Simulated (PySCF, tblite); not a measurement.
Compound: C₆H₁₆N₂.
Geometry (GFN2-xTB, Å), atoms numbered from 1 in this order:
```
atom  x, y, z in Å
C1     2.1178    0.5959    1.2624
C2     2.1075    0.0957   -0.1740
N3     0.7687    0.1674   -0.7403
C4     0.7662   -0.1682   -2.1521
N5    -0.1096   -0.6328    0.0236
C6    -1.4888   -0.1712    0.0091
C7    -1.5411    1.2361    0.5949
C8    -2.3234   -1.1413    0.8399
H9     3.1265    0.5510    1.6652
H10    1.7640    1.6219    1.3000
H11    1.4617   -0.0201    1.8696
H12    2.4998   -0.9370   -0.2098
H13    2.7534    0.7256   -0.7911
H14    1.1353   -1.1902   -2.3435
H15    1.3969    0.5380   -2.6885
H16   -0.2484   -0.0851   -2.5396
H17   -0.0595   -1.6181   -0.2559
H18   -1.9059   -0.1390   -1.0160
H19   -1.2116    1.2155    1.6297
H20   -0.8797    1.8879    0.0324
H21   -2.5542    1.6267    0.5500
H22   -1.9202   -1.2026    1.8476
H23   -3.3535   -0.7987    0.8924
H24   -2.3135   -2.1377    0.4016
```

The calculation used PBE0/pcSseg-1 in PySCF (dipole) on a GFN2-xTB geometry, gas phase.

Take the most abundant isotopes and a rigid rotor. The values belong to one conformer with, in the numbering `[CH3:1][CH2:2][N:3]([CH3:4])[NH:5][CH:6]([CH3:7])[CH3:8]`, C1–C2–N3–C4 174°, C2–N3–N5–C6 151°, N3–N5–C6–C7 -61°.

(1) What are A, B and C (MHz)?

(2) Classify the top.

(3) What does the inertial defect say?

(4) List the rotational levels J(Ka,Kc) to J = 2 (MHz).

(5) Which lines would a microwave search look for?

(6) Estimate the classical rotational partition function at 10 K, 25 K and 500 K.

Results:

(1) Ia = 186.01, Ib = 379.07, Ic = 450.20 u·Å²; 505379 MHz·u·Å²/I gives A = 2717, B = 1333, C = 1123 MHz.

(2) An asymmetric top: κ = (2 × 1333 − 2717 − 1123)/(2717 − 1123) = -0.74.

(3) Not planar: Δ = Ic − Ia − Ib = -114.88 u·Å². For a rigid frame Δ = −2 Σ m c², so Σ m c² = 57.44 u·Å² lies off the ab plane: 20.59 from hydrogen and 36.85 from heavier atoms. The atom farthest from that plane is 1.95 Å away.

(4) Above 0(0,0):
J = 1: 1(0,1) 2456, 1(1,1) 3840, 1(1,0) 4050
J = 2: 2(0,2) 7345, 2(1,2) 8541, 2(1,1) 9172, 2(2,1) 13324, 2(2,0) 13346

(5) The dipole components are |μa| = 0.07 D, |μb| = 1.27 D, |μc| = 0.46 D. The squared components, which scale the intensities, stand as 0.00 : 1.00 : 0.13 (a : b : c). Some lines, for components of 0.1 D or more:

```csv
type,branch,"J(Ka,Kc)",MHz,lower level (cm⁻¹)
b,R,"2(0,2) ← 1(1,1)",3506,0.128
b,R,"1(1,1) ← 0(0,0)",3840,0.000
b,Q,"3(2,1) ← 3(1,2)",3960,0.562
c,R,"1(1,0) ← 0(0,0)",4050,0.000
c,Q,"2(2,1) ← 2(1,1)",4151,0.306
b,Q,"3(2,2) ← 3(1,3)",5113,0.520
b,Q,"3(3,1) ← 3(2,2)",7459,0.690
b,R,"3(1,3) ← 2(0,2)",8234,0.245
b,R,"2(2,1) ← 1(1,0)",9274,0.135
c,R,"3(1,2) ← 2(0,2)",9496,0.245
b,R,"3(2,1) ← 2(1,2)",12260,0.285
b,R,"3(3,1) ← 2(2,0)",14804,0.445
```

(6) Point group C1, symmetry number σ = 1; q = (√π/σ)·√((kT/h)³/(ABC)), k/h = 20836.6 MHz/K: 2640 at 10 K, 10500 at 25 K, 935000 at 500 K.

Its GFN2-xTB frequencies are all real (lowest 46 cm⁻¹). No vibrational averaging or centrifugal distortion is included, and the geometry carries the error of its method. A rigid rotor knows nothing of inversion at nitrogen or internal rotation, which can split or shift real lines. Quadrupole hyperfine structure (14N) is left out.

Wall times with 24 atoms in the input: PBE0/pcSseg-1 NMR shielding in PySCF, 39 s, on one thread of Arm Neoverse V2. The times give a sense of scale. The hosts were shared, so the times are rough.
